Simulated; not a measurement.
The numbers below are computed, except where a source is named.
Cm67+, 29 electrons, occupied as [Ar] 3d10 4s1 (the NIST ground configuration).

Code: a radial shooting solver on a logarithmic mesh with Libxc functionals. Model: Dirac Kohn-Sham, BLYP, spin-unpolarised, spherical densities, finite nucleus; Fermi nuclear charge, rms radius 5.8153 fm.

Energy parts (hartree):
total: -27235.3466
kinetic: 34938.5834
electron-nucleus: -65842.0575
Hartree: 4015.6874
exchange-correlation: -347.5598

Orbitals (lengths in bohr, moments of r in powers of bohr; r(max) is where P^2 peaks):
orbital  occ.  eigenvalue (hartree)    r(max)      <r^2>  small-component weight
1s1/2       2             -4881.447  0.007511  0.0002318                1.41e-01
2s1/2       2             -1055.774   0.04540   0.003372                3.36e-02
2p1/2       2             -1027.205   0.03195   0.002295                3.38e-02
2p3/2       4             -851.9589   0.04139   0.003441                2.81e-02
3s1/2       2             -380.3410    0.1272    0.02108                1.21e-02
3p1/2       2             -367.5826    0.1172    0.01874                1.20e-02
3p3/2       4             -324.8022    0.1351    0.02415                1.04e-02
3d3/2       4             -305.3522    0.1031    0.01783                1.02e-02
3d5/2       6             -296.7009    0.1078    0.01923                9.85e-03
4s1/2       1             -190.4203    0.2657    0.07998                5.68e-03
4p1/2       0             -184.7982    0.2592    0.07705                5.61e-03
4p3/2       0             -169.4601    0.2862    0.09217                5.09e-03
5s1/2       0             -114.7832    0.4640     0.2230                3.22e-03

The highest occupied level is 4s1/2 at -5181.6 eV. Summed over all electrons, <r^2> = 0.4685 bohr^2, which gives a Langevin (diamagnetic) susceptibility term of -0.371 x 10^-6 cm^3/mol. The electron density at the nucleus is 8.629e+06 e/bohr^3.

Timing: the calculation behind this took 0.12 s on one thread (processor not recorded).
